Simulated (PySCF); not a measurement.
Method used: delta-SCF UKS SCAN, pcX-2 on the ionised atom, pcseg-1 elsewhere, spin-free X2C in PySCF 2.14.0. Geometries: PBE0-D3(BJ)/def2-SVP; isolated species, one conformer each. Values against the vacuum level.

Question: Rank by computed C 1s binding energy, lowest first.
A. Carbon in `B(C)([BH2-][AsH3+])C`
B. C4 in `[F:1][CH2:2][CH2:3][CH2:4][AsH2:5]`
C. C5 in `[CH3:1][AsH:2][CH2:3][c:4]1[cH:5][cH:6][cH:7][cH:8][cH:9]1`
D. C3 in `[O:1]=[CH:2][CH2:3][AsH2:4]`

Answer: A (289.34 eV), C (289.95 eV), B (290.53 eV), D (291.10 eV).

The highest is bonded to C, 2 H and As, the lowest to 3 H and B; the range is 1.76 eV.

Question: Rank by computed F 1s binding energy, lowest first.
A. Fluorine in `FCCC[AsH2]`
B. Fluorine in `[BH3-][AsH2+][C@@H](C)CF`
C. Fluorine in `FB(F)C[AsH2]`

Answer: A (692.38 eV), B (692.70 eV), C (693.29 eV).

From the lowest up, the atoms are bonded to: C (692.38); C (692.70); B (693.29).

Question: Rank by computed B 1s binding energy, lowest first.
A. B4 in `[CH3:1][B:2]([CH3:3])[BH2-:4][AsH3+:5]`
B. Boron in `FB(F)C[AsH2]`
C. Boron in `[BH3-][AsH2+][C@@H](C)CF`

Answer: A (193.38 eV), C (193.64 eV), B (199.05 eV).

The highest is bonded to 2 F and C, the lowest to 2 H, As and B; the range is 5.67 eV.

Cost: 6 timed runs behind this (inputs of 9 to 20 atoms) took 15 s to 3 min of wall time each (median 25 s), on one thread of Arm Neoverse V2 (where recorded). Some hosts were shared with other jobs.
